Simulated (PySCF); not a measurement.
## Vertical excitation energies

Species: C₂H₈O₃SSi₂.
Geometry (GFN2-xTB, Å), atoms numbered from 1 in this order:
```xyz
16
C2H8O3SSi2 angstrom
O     -1.4930    0.8193    0.9152
C     -2.1360    0.2864    0.0535
O     -3.2108    0.8302   -0.5092
C     -1.8107   -1.0741   -0.5165
O     -0.7806   -1.6932    0.1622
Si     0.5517   -1.0234    0.8029
S      1.3720    0.3592   -0.6253
Si     3.0713    1.1389    0.4123
H     -3.3782    1.7150   -0.1434
H     -2.7019   -1.7092   -0.4693
H     -1.5404   -0.9291   -1.5718
H      0.4269   -0.3924    2.1035
H      1.3841   -2.2156    0.8259
H      3.9153    0.0225    0.8223
H      2.6192    1.8874    1.5781
H      3.7035    1.9871   -0.5845
```

Computed, not measured: TDDFT PBE0/def2-SVPD, vertical, gas phase, core orbitals frozen in the response (PySCF 2.14.0, density-fitted response routines).

```tsv
state	E (eV)	λ (nm)	ν̃ (cm⁻¹)	f	main configurations (H = HOMO, L = LUMO)
S1	5.71	217.0	46090	0.0059	H→L (85%), H→L+2 (10%)
S2	5.81	213.3	46890	0.011	H→L+1 (84%), H→L+3 (8%)
S3	5.84	212.2	47130	0.0019	H→L+2 (83%), H→L (9%)
S4	6.01	206.5	48440	0.0003	H-1→L (52%), H-2→L (27%), H-4→L (12%)
S5	6.41	193.4	51700	0.0030	H→L+4 (72%), H→L+3 (20%)
S6	6.62	187.2	53410	0.0019	H→L+3 (65%), H→L+4 (18%)
S7	6.92	179.3	55780	0.0061	H→L+5 (84%)
S8	6.96	178.1	56150	0.0084	H-1→L (44%), H-2→L (41%), H-3→L (10%)
```

Triplets, Tamm–Dancoff:

| state | E (eV) | λ (nm) | main configurations (H = HOMO, L = LUMO) |
| --- | --- | --- | --- |
| T1 | 5.48 | 226.4 | H→L+1 (64%), H→L+3 (12%), H-1→L (10%) |
| T2 | 5.48 | 226.3 | H-1→L (35%), H-2→L (22%), H→L+1 (16%) |
| T3 | 5.59 | 221.7 | H→L (57%), H→L+2 (30%) |

The lowest singlet lies at 5.71 eV (217 nm, ultraviolet) and is weak; its leading configuration is HOMO→LUMO (85%). The strongest level in the table is S2 at 5.81 eV (213 nm, f = 0.011). Löwdin shares by element: HOMO sulfur 69%, silicon 18%; LUMO carbon 47%, oxygen 41% or more. Weighted by f, the mean energy of these states is 6.31 eV. Of the 8 states listed, 1 reaches f = 0.01 and 1 stays under 0.0005. The oscillator strengths of these states sum to 0.039; summed over the whole spectrum of an exact calculation they would give the number of electrons, 88 (Thomas–Reiche–Kuhn). Singlets were solved by full linear response, triplets in the Tamm–Dancoff approximation.

One conformer stands for the species.

Time and hardware: the TDDFT PBE0/def2-SVPD run behind this (16 atoms in its input) took 73 s (wall time) on one thread of Arm Neoverse V1, with a peak memory of 1.1 GiB. The host was shared with other jobs.
